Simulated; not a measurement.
Ideal-gas functions of `N=[C]1[AlH][CH]1F` at 600 K and 1 bar, from a frequency run at PBE0-D4/def2-TZVP.

Molar mass 87.03 g/mol, point group C1 (symmetry number 1), electronic degeneracy 1, moments of inertia 96.722, 131.693, 216.279 u Å². Harmonic wavenumbers (cm⁻¹, unscaled): 174, 211, 249, 383, 447, 512, 587, 683, 814, 859, 988, 1131, 1212, 1308, 1698, 1939, 2970, 3379.

Use S(trans) = R[1.5 ln M + 2.5 ln T − 1.1517]; rotational temperatures θ = 24.2544 K / I; S(rot) = R[ln(√π/σ · √(T³/θAθBθC)) + 1.5]; for each mode x = 1.438777 ν̃/T, S = R[x/(eˣ − 1) − ln(1 − e⁻ˣ)] and H = RT x/(eˣ − 1); 1 cm⁻¹ = 0.0119627 kJ/mol; R = 8.31446 J/(mol·K).

Task: By hand: the entropy, in J/(mol·K).

Result: Translation 179.1. Rotation: θ = 0.2508, 0.1842, 0.1121 K, giving 118.9. Vibration, mode by mode: 15.64, 14.07, 12.72, 9.31, 8.12, 7.11, 6.13, 5.08, 3.96, 3.64, 2.85, 2.17, 1.87, 1.55, 0.73, 0.45, 0.05, 0.02, in all 95.5. Electronic 0.0. Sum 393.5 J/(mol·K).

Task: By hand: H − E and G − E in kJ/mol, counted from the electronic energy.

Result: Zero-point energy ½ × 19544 × 0.0119627 = 116.9; thermal vibration 31.6; translation, rotation and pV give 4 RT = 20.0. H − E = 168.5 kJ/mol, and G − E = 168.5 − 600 × 393.5/1000 = -67.6 kJ/mol.

Vibration gives 24 % of the entropy. The sum counts one conformer and one mirror image; others add a mixing term.

Wall-clock times of runs on this molecule (8 atoms): PBE0-D4/def2-TZVP relaxation, 63 s; PBE0-D4/def2-TZVP vibrational analysis, 2.7 min. They ran on 2 threads of Intel Xeon Platinum 8375C. The hosts were shared with other jobs. The program was a development build.
